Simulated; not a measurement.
Relaxation of C2H4F2Si2 (intended: SMILES F[SiH2]C1=C[Si@@H]1F; every atom displaced at random, sigma 0.45 A). Method: PBE0/def2-TZVP, restricted.

Input:
```yaml
crystal:
  periodic: [false, false, false]
  atoms:
    - { symbol: F, position_ang: [3.4484, 0.5428, -1.9878] }
    - { symbol: Si, position_ang: [1.6733, -0.1485, -0.1399] }
    - { symbol: C, position_ang: [-0.7252, -0.0407, -0.2399] }
    - { symbol: C, position_ang: [-1.3612, 1.4956, 1.1297] }
    - { symbol: Si, position_ang: [-1.3887, -0.9851, 0.2123] }
    - { symbol: F, position_ang: [-1.9371, -1.2541, 1.1765] }
    - { symbol: H, position_ang: [1.8554, -1.4291, -0.7928] }
    - { symbol: H, position_ang: [1.9004, 0.2046, 0.9817] }
    - { symbol: H, position_ang: [-1.6347, 2.3302, 0.8098] }
    - { symbol: H, position_ang: [-1.8306, -0.7157, -1.1496] }
basis:
  gaussian: { orbitals: def2-TZVP }
hamiltonian:
  xc: pbe0
magnetization:
  spin_polarized: false
relax:
  f_tol: 0.004
  max_steps: 150
  escape_saddle: false
```

Output:

```
[...]
integrals: 0.16 GiB planned
1384 factors; their error is unknown
mean field: 1.38 GiB planned
mean field -23319.13011708 eV, -856.9622255287 hartree, gradient 1.0e-5 eV, S^2 0.000000; 0 other end points of the search recorded, 0 dependent functions left out
the calculation of the forces begins
reference -23319.13015160 eV, -856.9622267970 hartree; 31, 31 occupied and 191, 191 virtual orbitals, 1384 factors
relax step  13: F+E_penalty+E_count = -23319.13011708 eV  Δ(F+E_penalty+E_count) = -3.576e-2 eV  max|allowed force component| = 3.580e-1 eV/Å  Δτ_max = 0.2000 Å  (38 SCF iters, accepted)
these checks for a lower state are left out or cut short: starts, cluster_reference, orbital_swaps, neighbouring_geometries, increment
integrals: 0.16 GiB planned
1384 factors; their error is unknown
mean field: 1.38 GiB planned
mean field -23319.14372335 eV, -856.9627255500 hartree, gradient 1.1e-5 eV, S^2 0.000000; 0 other end points of the search recorded, 0 dependent functions left out
the calculation of the forces begins
reference -23319.14375788 eV, -856.9627268188 hartree; 31, 31 occupied and 191, 191 virtual orbitals, 1384 factors
relax step  14: F+E_penalty+E_count = -23319.14372335 eV  Δ(F+E_penalty+E_count) = -1.361e-2 eV  max|allowed force component| = 2.045e-1 eV/Å  Δτ_max = 0.1002 Å  (32 SCF iters, accepted)
these checks for a lower state are left out or cut short: starts, cluster_reference, orbital_swaps, neighbouring_geometries, increment
integrals: 0.16 GiB planned
1384 factors; their error is unknown
mean field: 1.38 GiB planned
mean field evaluation 128: about -23319.1529 eV, gradient 4.1e-3 eV
mean field -23319.15286120 eV, -856.9630613595 hartree, gradient 1.3e-5 eV, S^2 0.000000; 0 other end points of the search recorded, 0 dependent functions left out
the calculation of the forces begins
reference -23319.15289572 eV, -856.9630626283 hartree; 31, 31 occupied and 191, 191 virtual orbitals, 1384 factors
relax step  15: F+E_penalty+E_count = -23319.15286120 eV  Δ(F+E_penalty+E_count) = -9.138e-3 eV  max|allowed force component| = 6.049e-2 eV/Å  Δτ_max = 0.1259 Å  (32 SCF iters, accepted)
these checks for a lower state are left out or cut short: starts, cluster_reference, orbital_swaps, neighbouring_geometries, increment
integrals: 0.16 GiB planned
1384 factors; their error is unknown
mean field: 1.38 GiB planned
mean field -23319.15352309 eV, -856.9630856837 hartree, gradient 1.7e-5 eV, S^2 0.000000; 0 other end points of the search recorded, 0 dependent functions left out
the calculation of the forces begins
reference -23319.15355766 eV, -856.9630869541 hartree; 31, 31 occupied and 191, 191 virtual orbitals, 1384 factors
relax step  16: F+E_penalty+E_count = -23319.15352309 eV  Δ(F+E_penalty+E_count) = -6.619e-4 eV  max|allowed force component| = 2.767e-1 eV/Å  Δτ_max = 0.1395 Å  (31 SCF iters, accepted)
these checks for a lower state are left out or cut short: starts, cluster_reference, orbital_swaps, neighbouring_geometries, increment
integrals: 0.16 GiB planned
1384 factors; their error is unknown
mean field: 1.39 GiB planned
mean field -23319.15657815 eV, -856.9631979548 hartree, gradient 1.0e-5 eV, S^2 0.000000; 0 other end points of the search recorded, 0 dependent functions left out
the calculation of the forces begins
reference -23319.15661271 eV, -856.9631992249 hartree; 31, 31 occupied and 191, 191 virtual orbitals, 1384 factors
relax step  17: F+E_penalty+E_count = -23319.15657815 eV  Δ(F+E_penalty+E_count) = -3.055e-3 eV  max|allowed force component| = 4.747e-2 eV/Å  Δτ_max = 0.0320 Å  (33 SCF iters, accepted)
these checks for a lower state are left out or cut short: starts, cluster_reference, orbital_swaps, neighbouring_geometries, increment
integrals: 0.16 GiB planned
1384 factors; their error is unknown
mean field: 1.37 GiB planned
mean field -23319.15709992 eV, -856.9632171298 hartree, gradient 1.0e-5 eV, S^2 0.000000; 0 other end points of the search recorded, 0 dependent functions left out
the calculation of the forces begins
reference -23319.15713443 eV, -856.9632183980 hartree; 31, 31 occupied and 191, 191 virtual orbitals, 1384 factors
relax step  18: F+E_penalty+E_count = -23319.15709992 eV  Δ(F+E_penalty+E_count) = -5.218e-4 eV  max|allowed force component| = 1.003e-2 eV/Å  Δτ_max = 0.0238 Å  (32 SCF iters, accepted)
these checks for a lower state are left out or cut short: starts, cluster_reference, orbital_swaps, neighbouring_geometries, increment
integrals: 0.16 GiB planned
1384 factors; their error is unknown
mean field: 1.37 GiB planned
mean field -23319.15719027 eV, -856.9632204499 hartree, gradient 1.0e-5 eV, S^2 0.000000; 0 other end points of the search recorded, 0 dependent functions left out
the calculation of the forces begins
reference -23319.15722475 eV, -856.9632217170 hartree; 31, 31 occupied and 191, 191 virtual orbitals, 1384 factors
relax step  19: F+E_penalty+E_count = -23319.15719027 eV  Δ(F+E_penalty+E_count) = -9.034e-5 eV  max|allowed force component| = 2.252e-2 eV/Å  Δτ_max = 0.0153 Å  (34 SCF iters, accepted)
these checks for a lower state are left out or cut short: starts, cluster_reference, orbital_swaps, neighbouring_geometries, increment
integrals: 0.16 GiB planned
1384 factors; their error is unknown
mean field: 1.37 GiB planned
mean field evaluation 160: about -23319.0684 eV, gradient 2.2e-3 eV
mean field -23319.15724913 eV, -856.9632226129 hartree, gradient 1.0e-5 eV, S^2 0.000000; 0 other end points of the search recorded, 0 dependent functions left out
the calculation of the forces begins
reference -23319.15728356 eV, -856.9632238783 hartree; 31, 31 occupied and 191, 191 virtual orbitals, 1384 factors
relax step  20: F+E_penalty+E_count = -23319.15724913 eV  Δ(F+E_penalty+E_count) = -5.886e-5 eV  max|allowed force component| = 5.640e-3 eV/Å  Δτ_max = 0.0161 Å  (33 SCF iters, accepted)
these checks for a lower state are left out or cut short: starts, cluster_reference, orbital_swaps, neighbouring_geometries, increment
integrals: 0.16 GiB planned
1384 factors; their error is unknown
mean field: 1.37 GiB planned
mean field -23319.15725241 eV, -856.9632227335 hartree, gradient 1.0e-5 eV, S^2 0.000000; 0 other end points of the search recorded, 0 dependent functions left out
the calculation of the forces begins
reference -23319.15728683 eV, -856.9632239985 hartree; 31, 31 occupied and 191, 191 virtual orbitals, 1384 factors
relax step  21: F+E_penalty+E_count = -23319.15725241 eV  Δ(F+E_penalty+E_count) = -3.281e-6 eV  max|allowed force component| = 6.259e-3 eV/Å  Δτ_max = 0.0028 Å  (35 SCF iters, accepted)
these checks for a lower state are left out or cut short: starts, cluster_reference, orbital_swaps, neighbouring_geometries, increment
integrals: 0.16 GiB planned
1384 factors; their error is unknown
mean field: 1.37 GiB planned
mean field -23319.15725815 eV, -856.9632229444 hartree, gradient 2.6e-5 eV, S^2 0.000000; 0 other end points of the search recorded, 0 dependent functions left out
the calculation of the forces begins
reference -23319.15729257 eV, -856.9632242096 hartree; 31, 31 occupied and 191, 191 virtual orbitals, 1384 factors
relax step  22: F+E_penalty+E_count = -23319.15725815 eV  Δ(F+E_penalty+E_count) = -5.739e-6 eV  max|allowed force component| = 2.683e-3 eV/Å  Δτ_max = 0.0013 Å  (24 SCF iters, accepted)
integrals: 0.16 GiB planned
1384 factors; their error is unknown
mean field: 1.37 GiB planned
mean field evaluation 192: about -23319.1573 eV, gradient 3.2e-2 eV
mean field -23319.15725815 eV, -856.9632229444 hartree, gradient 2.5e-5 eV, S^2 0.000000; 1 other end points of the search recorded, 0 dependent functions left out
the calculation of the forces begins
reference -23319.15729257 eV, -856.9632242096 hartree; 31, 31 occupied and 191, 191 virtual orbitals, 1384 factors
Total energy: -23319.15729257 eV, -856.9632242096 hartree
Atom 0 at     2.381784     1.401757    -0.445545 Å, force    -0.000943     0.000058     0.000017 eV/Å
Atom 1 at     1.743112    -0.052762    -0.244819 Å, force     0.000771    -0.001446     0.000063 eV/Å
Atom 2 at    -0.077260     0.060713    -0.030434 Å, force     0.002113     0.002683    -0.000436 eV/Å
Atom 3 at    -1.030844     1.022256     0.010348 Å, force    -0.001315    -0.001790     0.001006 eV/Å
Atom 4 at    -1.731128    -0.583825     0.270604 Å, force    -0.001221    -0.000154    -0.000291 eV/Å
Atom 5 at    -2.178921    -1.092398     1.712595 Å, force     0.000024    -0.000298     0.000295 eV/Å
Atom 6 at     2.053360    -0.855711    -1.451012 Å, force    -0.000111    -0.000073    -0.000112 eV/Å
Atom 7 at     2.350431    -0.658794     0.962686 Å, force     0.000114    -0.000068     0.000168 eV/Å
Atom 8 at    -0.982561     2.101463    -0.079926 Å, force     0.000383     0.001018    -0.000645 eV/Å
Atom 9 at    -2.527974    -1.342700    -0.704498 Å, force     0.000185     0.000070    -0.000066 eV/Å
Dipole moment:    -0.118930    -0.080270    -0.185498 e Å
```

Vibrations at the relaxed geometry, end of the output:

```
Atom 1 at     1.743112    -0.052762    -0.244818 Å, force     0.000661    -0.001385     0.000150 eV/Å
Atom 2 at    -0.077260     0.060713    -0.030434 Å, force     0.002128     0.002679    -0.000464 eV/Å
Atom 3 at    -1.030844     1.022256     0.010349 Å, force    -0.001331    -0.001808     0.001048 eV/Å
Atom 4 at    -1.731127    -0.583825     0.270604 Å, force    -0.001320    -0.000184    -0.000250 eV/Å
Atom 5 at    -2.178921    -1.092398     1.712595 Å, force     0.000090    -0.000273     0.000209 eV/Å
Atom 6 at     2.053360    -0.855711    -1.451012 Å, force    -0.000104    -0.000048    -0.000115 eV/Å
Atom 7 at     2.350431    -0.658794     0.962686 Å, force     0.000131    -0.000063     0.000151 eV/Å
Atom 8 at    -0.982561     2.101463    -0.079926 Å, force     0.000391     0.001000    -0.000663 eV/Å
Atom 9 at    -2.527974    -1.342700    -0.704499 Å, force     0.000202     0.000072    -0.000047 eV/Å
Dipole moment:    -0.118932    -0.080269    -0.185501 e Å
Vibrations: 55.57 88.27 137.68 262.00 294.41 343.78 486.63 609.85 644.78 741.44 775.36 841.57 859.09 865.13 871.16 944.13 951.64 973.79 1107.67 1548.71 2248.90 2253.28 2302.28 3197.68 cm⁻¹, zero-point energy 1.450912 eV
```

Outcome: the intended bonds are there; minimum. Another start of this set ends 4.07 kcal/mol lower at this level (F[SiH2]C#C[SiH2]F; C2). Bonds are judged by distance (1.2 times the sum of covalent radii, 1.32 for bridging hydrogen, 1.5 where pieces are held stiffly; atoms across a flat four-ring of two O, N, S or halogen bridges, and doubly bridged s-block atoms, are not joined).
